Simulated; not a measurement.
Values are calculated unless marked as measured or tabulated.
The mean radii <r> (bohr) of the occupied orbitals of an atom or ion are listed with their occupations. Level of theory: Dirac Kohn-Sham, PBE, spin-unpolarised, spherical densities, point nucleus (a radial shooting solver on a logarithmic mesh with Libxc functionals).

orbital  occ.      <r>
1s1/2       2  0.01216
2s1/2       2  0.05020
2p1/2       2  0.04023
2p3/2       4  0.05148
3s1/2       2   0.1312
3p1/2       2   0.1227
3p3/2       4   0.1428
3d3/2       4   0.1226
3d5/2       6   0.1283
4s1/2       2   0.2822
4p1/2       2   0.2793
4p3/2       4   0.3169
4d3/2       4   0.3101
4d5/2       6   0.3207
4f5/2       6   0.3017
4f7/2       8   0.3067
5s1/2       2   0.5523
5p1/2       2   0.5637
5p3/2       4   0.6239
5d3/2       3   0.6505

Name the element and its charge. Open shells, if any, fill j = l - 1/2 first.

Answer. Z = 99, einsteinium, charge +28: Es28+ in [Xe] 4f14 5d3. The 1s radius gives Z: for a bare nucleus <r> = (2 gamma + 1)/(2Z) with gamma = sqrt(1 - (Z/c)^2), 0.01203 bohr for Z = 99, and screening makes it slightly larger (0.01216 here). The occupations add up to 71, and the charge is Z minus that.

Timing: the run behind this took 0.17 s on one thread (processor not recorded).
